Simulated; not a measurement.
Program: an electronic-structure code.

input.yaml

```yaml
crystal:
  periodic: [false, false, false]
  atoms:
    - { symbol: Ti, position_ang: [0.040086, -0.031019, 0.108288] }
    - { symbol: Cl, position_ang: [0.12841, 0.180743, 2.29714] }
    - { symbol: F, position_ang: [1.641094, 0.001249, -0.571749] }
    - { symbol: F, position_ang: [-0.904245, 1.281701, -0.533955] }
    - { symbol: O, position_ang: [-0.721343, -1.552563, -0.311493] }
    - { symbol: H, position_ang: [-1.583501, -1.985911, -0.343431] }
basis:
  gaussian: { orbitals: def2-SVP }
hamiltonian:
  xc: b3lyp
  dispersion: d4
md:
  timestep: 0.5
  n_steps: 25
  ensemble: nvt_langevin
  temperature: 300.0
  initial_velocities: maxwell_boltzmann
  seed: 843721
  friction: 0.02
  masses: [{ species: Ti, mass: 0.0 }]
```

Launched with:

```bash
$ dft run input.yaml --threads 2 --pin off --max-ram 3072MiB --backend cpu --events-out ev --progress --plain --runs-dir out
```

Problem. What happens when this is run?

Solution. The program refused the input.

```
Error: invalid value for `md.masses[].mass`: must be finite and > 0; got 0 u
```

The B3LYP-D4/def2-SVP dynamics run behind this (6 atoms in its input) lasted 0.06 s of wall time on 2 threads of AMD EPYC 7R43 (Zen 3). The host was shared, and the program was a development build.
